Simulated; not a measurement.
Results at the PBE0-D4/def2-TZVP geometry: LUMO energy (PBE0/def2-TZVPP) -0.87 eV; HOMO energy (PBE0/def2-TZVPP) -7.25 eV; size of the dipole moment (ωB97M-V/def2-TZVPP) 2.88 D.

Each molecule was computed in one conformer, which needn't be the lowest.

(1) Which molecule gave them?
A. `C[SiH2]C1[SiH2][SiH2]1`
B. `NC=C(F)F`
C. `C=CSBO`
D. `N=C[S][SnH3]`

Results:

(1) D. The others give `NC=C(F)F`: 0.93, -6.16, 2.13; `C=CSBO`: -0.69, -6.75, 1.71; `C[SiH2]C1[SiH2][SiH2]1`: -1.18, -6.36, 1.61.

Wall time of a run on species here: PBE0-D4/def2-TZVP vibrational analysis, 4 min. It ran on 2 threads of Intel Xeon at 2.5 GHz. Shared host; development build.
